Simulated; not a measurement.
Reactions of CH9NOSi2 (`C[SiH](N)O[SiH3]`).

Program: an electronic-structure code. Geometries: PBE0-D4/def2-TZVP. ΔE: electronic, gas phase. CCSD(T)/CBS is the MP2 limit (def2-TZVPP, def2-QZVPP) plus CCSD(T) − MP2 in def2-TZVPP, frozen cores. This one scheme is used for every species. Elements past krypton have def2 core potentials. For Ge, W outer-core shells are correlated without core-valence functions, which leaves a few kJ/mol of doubt a bond. Scalar relativity is left out up to krypton. Each species was taken in one conformer, which may not be the lowest.

Problem. Order these by ΔE at CCSD(T)/CBS, lowest first. (An estimate is asked.)
A. `C[SiH](N)O[SiH3]` + `[CH3][W](=[O])([OH])=[S]` → `C[SiH](C)O[SiH3]` + `[NH2][W](=[O])([OH])=[S]`
B. `C[SiH](N)O[SiH3]` → `C[SiH](N)O` + `[SiH2]`
C. `C[SiH](N)O[SiH3]` + `CCBNC` → `CCBN[SiH3]` + `CO[SiH](C)N`
D. `C[SiH](N)O[SiH3]` + `C=C` → `C=C[SiH](C)O[SiH3]` + NH₃
E. `C[SiH](N)O[SiH3]` → `C[SiH](N)[SiH2]O`
F. `C[SiH](N)O[SiH3]` → `CO[SiH3]` + `N[SiH]`
G. `C[SiH](N)O[SiH3]` + `OC([SiH3])BF` → `C[SiH](N)BF` + `OC([SiH3])O[SiH3]`
H. `C[SiH](N)O[SiH3]` + `[GeH3][C]1=CC1` → `[CH3][GeH2][C]1=CC1` + `N[SiH2]O[SiH3]`

Solution. A (-2.9 kcal/mol), H (+4.9 kcal/mol), D (+14.1 kcal/mol), C (+22.7 kcal/mol), E (+35.0 kcal/mol), G (+57.2 kcal/mol), B (+81.8 kcal/mol), F (+93.2 kcal/mol).

Largest T1 diagnostic: 0.023, for `[CH3][W](=[O])([OH])=[S]`.

Wall times of runs on species here: PBE0-D4/def2-TZVP vibrational analysis (11 runs), 0.9 s to 7.6 min each. They ran on 2 to 4 threads of various AMD EPYC, Arm Neoverse and Intel Xeon processors (where recorded), plus one NVIDIA H100 GPU for one of the runs. Some shared hosts and GPUs; development build.
